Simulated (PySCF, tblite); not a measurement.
Isomers of C5H11NO2Si. Method: GFN2-xTB as coded in tblite; computed harmonic values from a numerical Hessian at the method's own geometry, unscaled. This tight-binding method is rough: wavenumbers can miss measured ones by several per cent, in bad cases by 10 to 20. Modes of hydrogen on silicon can be 10 to 20 % off. One conformer each.

Electronic energies: PBE0/pcSseg-1 single points on the GFN2-xTB geometries (PySCF, gas phase).

| SMILES | electronic energy, lowest = 0 (kJ/mol) |
| --- | --- |
| C[C@@H]1CN[SiH2][C@H]1OC=O | 166.2 |
| C[SiH2]CCC(=O)C(N)=O | 143.2 |
| CO[SiH2]C(=O)NC1CC1 | 217.6 |
| CO[Si](C)(CC#N)OC | 45.7 |
| C[C@]1(OC=O)CCN[SiH2]1 | 161.8 |
| C[C@@H]1CN[SiH2][C@@H]1OC=O | 170.3 |
| C=C[Si]1(N)OCCCO1 | 0.0 |
| C=C[C@@H]1CCO[Si@@H](N)O1 | 36.7 |
| CO[SiH](C#CCN)OC | 232.2 |

How do GFN2-xTB zero-point energies change the relative energies?

| SMILES | ZPE (kJ/mol) | of it from modes above 1550 cm⁻¹ | electronic (kJ/mol) | with ZPE, lowest = 0 (kJ/mol) | lowest mode (cm⁻¹) | rings |
| --- | --- | --- | --- | --- | --- | --- |
| C=C[Si]1(N)OCCCO1 | 419.0 | 212.2 | 0.0 | 0.0 | 47 | 1 |
| C=C[C@@H]1CCO[Si@@H](N)O1 | 415.5 | 209.0 | 36.7 | 33.2 | 39 | 1 |
| CO[Si](C)(CC#N)OC | 408.5 | 211.6 | 45.7 | 35.3 | 39 | 0 |
| C[SiH2]CCC(=O)C(N)=O | 398.5 | 214.8 | 143.2 | 122.7 | 16 | 0 |
| C[C@]1(OC=O)CCN[SiH2]1 | 411.4 | 200.1 | 161.8 | 154.3 | 78 | 1 |
| C[C@@H]1CN[SiH2][C@H]1OC=O | 412.0 | 199.6 | 166.2 | 159.2 | 67 | 1 |
| C[C@@H]1CN[SiH2][C@@H]1OC=O | 412.5 | 199.6 | 170.3 | 163.8 | 76 | 1 |
| CO[SiH2]C(=O)NC1CC1 | 404.5 | 203.5 | 217.6 | 203.1 | 45 | 1 |
| CO[SiH](C#CCN)OC | 406.4 | 219.1 | 232.2 | 219.5 | 10 | 0 |

The zero-point energies span 20.5 kJ/mol, from `C[SiH2]CCC(=O)C(N)=O` to `C=C[Si]1(N)OCCCO1`. The order is unchanged.

And how do the electronic energies of GFN2-xTB itself compare?

`C=C[Si]1(N)OCCCO1` 62.5; `C=C[C@@H]1CCO[Si@@H](N)O1` 0.0; `CO[Si](C)(CC#N)OC` 132.0; `C[SiH2]CCC(=O)C(N)=O` 289.4; `C[C@]1(OC=O)CCN[SiH2]1` 134.0; `C[C@@H]1CN[SiH2][C@H]1OC=O` 137.7; `C[C@@H]1CN[SiH2][C@@H]1OC=O` 139.9; `CO[SiH2]C(=O)NC1CC1` 170.8; `CO[SiH](C#CCN)OC` 217.8 kJ/mol, lowest = 0. Against the energies above, taken from the same isomer `C=C[Si]1(N)OCCCO1`, the largest difference is 109.3 kJ/mol.

What do entropy and thermal enthalpy add at 298.15 K and 1 bar (rigid rotor, harmonic oscillator, one conformer each)?

```
                     SMILES  point group  symmetry number  S (J/(mol K))  H − H(0) (kJ/mol)  ZPE + H − H(0) − TS (kJ/mol)
          C=C[Si]1(N)OCCCO1           Cs                1          435.8              31.67                         320.7
  C=C[C@@H]1CCO[Si@@H](N)O1           C1                1          422.5              30.16                         319.7
          CO[Si](C)(CC#N)OC           C1                1          487.9              37.81                         300.9
     C[C@]1(OC=O)CCN[SiH2]1           C1                1          401.8              28.88                         320.5
 C[C@@H]1CN[SiH2][C@H]1OC=O           C1                1          405.4              28.89                         320.0
C[C@@H]1CN[SiH2][C@@H]1OC=O           C1                1          400.9              28.52                         321.5
```

Not tabulated: `C[SiH2]CCC(=O)C(N)=O` (lowest mode only 16 cm⁻¹); `CO[SiH2]C(=O)NC1CC1` (point group not settled); `CO[SiH](C#CCN)OC` (lowest mode only 10 cm⁻¹).

Wall-clock times with 20 atoms in the input: PBE0/pcSseg-1 NMR shielding in PySCF (9 runs), 38 to 95 s each. They ran on one thread of various Arm Neoverse and Intel Xeon processors. Each time covers all that its run computed. The hosts were shared with other jobs, which can slow a run.
